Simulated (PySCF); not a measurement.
Cost against size for one kind of job: GIAO PBE0/pcSseg-1 NMR shielding, non-relativistic, gas phase in PySCF 2.14.0, density-fitted response routines; work: shieldings, charges and field gradients. Hardware: one thread of an Arm Neoverse N1, shared host. The host was shared with other jobs, so the times are rough.

| species (SMILES) | atoms | electrons | basis functions | SCF cycles | wall time |
| --- | --- | --- | --- | --- | --- |
| CC=C=CC | 13 | 38 | 125 | 12 | 15 s |
| CS[SiH2]C(C)=C(F)F | 16 | 80 | 190 | 14 | ? |
| C=C[Si@H](S)C(C)(F)F | 16 | 80 | 190 | 13 | ? |
| C/N=C/CCC[B@@H-]([NH3+])Cl | 23 | 80 | 230 | 14 | ? |
| ClC[Si@H](Cl)[SiH2]CC(Cl)Cl | 17 | 122 | 235 | 14 | 1.8 min |

Problem. Estimate the withheld figures.

Solution. `CS[SiH2]C(C)=C(F)F`: 45 s; `C=C[Si@H](S)C(C)(F)F`: 54 s; `C/N=C/CCC[B@@H-]([NH3+])Cl`: 83 s.

Problem. With all rows, how does the wall time grow with the number of basis functions N?

Solution. A straight line through log(time) against log(N) has slope 3.0 between N = 125 and 235, and the rows scatter about it by a factor of about 1.1 (standard error of the fit). This is a fit to these rows, whose iteration counts differ, not the method's formal scaling.

Problem. Which species took longest, and how many times the shortest run?

Solution. `ClC[Si@H](Cl)[SiH2]CC(Cl)Cl`, at 1.8 min: about 7.2 times the shortest (15 s).
